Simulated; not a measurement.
The gradient vanishes at this geometry of AsH5 (point group C4v).

```xyz
6

As     0.0000     0.0000    -0.0557
H      0.0000     0.0000     1.4324
H      1.5330     0.0000    -0.3442
H      0.0000     1.5330    -0.3442
H     -1.5330     0.0000    -0.3442
H      0.0000    -1.5330    -0.3442
```
Charge 0, spin multiplicity 1.

**Question.** A frequency calculation with frozen-core MP2/def2-TZVP, restricted as run follows. What does it show?

**Answer.** First-order saddle, 378i cm⁻¹. Modes (cm⁻¹): 378i, 933, 938, 938, 1215, 1215, 1473, 1816, 1987, 1987, 2173, 2433. The lowest imaginary mode moves mainly H4, H3, H6, H5. Stepping along it and relaxing lowers the energy by 2.29 kcal/mol: the bonds are kept, as the stereoisomer [H][As@TB15]([H])([H])([H])[H], in a shape that is trigonal bipyramidal (that point against this one: As–H 1.51/1.59 against 1.49/1.56 Å; sorted bond angles differing by up to 39°), and the point group is then D3h (minimum).
